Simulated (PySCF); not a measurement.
C2H8AlClS (SMILES S.[CH3][Al]([CH3])[Cl]), singlet, geometry from GFN2-xTB (such geometries of metal compounds can be far from the true shape).

The PySCF input:
```python
from pyscf import gto, scf, dft
from pyscf.prop import polarizability

mol = gto.Mole()
mol.atom = '''
    Al    0.46316001    0.45156766    0.18098517
    Cl    1.35528483   -0.57808423   -1.34875790
    C     0.85251787   -0.22134812    2.03162027
    H     0.85332703   -1.31298163    2.13973218
    H     0.19465043    0.17519756    2.81070503
    H     1.86238829    0.09418261    2.31418804
    C    -0.30110324    2.25724434   -0.17812650
    H    -0.92844014    2.63197724    0.63509684
    H    -0.91359875    2.28171906   -1.08686736
    H     0.48067650    3.00871753   -0.32782609
    S    -1.91294987   -0.78707190    0.08322969
    H    -1.27374471   -1.94059949    0.24549052
    H    -2.03747084   -0.60338746    1.39291995
'''
mol.basis = '6-31g'
mol.verbose = 4
mol.build()

mf = dft.RKS(mol)
mf.xc = 'pbe0'
mf.kernel()
alpha = mf.Polarizability().polarizability()[2, 2]
print('alpha_zz =', alpha)
```

Task: What does this run give for the nuclear repulsion energy, polarisability along z, HOMO-LUMO gap, Mulliken (on the basis functions themselves) charges in atom order, HOMO energy?

Result: 
```json
{
  "nuclear_repulsion_energy": "341.4812 Eh",
  "polarisability_along_z": "66.9 bohr³",
  "HOMO-LUMO gap": "7.65 eV",
  "Mulliken (on the basis functions themselves) charges in atom order": "Al1 0.85, Cl2 -0.37, C3 -0.88, H4 0.18, H5 0.18, H6 0.20, C7 -0.86, H8 0.18, H9 0.20, H10 0.19, S11 -0.11, H12 0.13, H13 0.12",
  "HOMO energy": "-7.50 eV"
}
```

Task: Roughly what does it cost on one core?

Result: roughly 22 core-seconds.
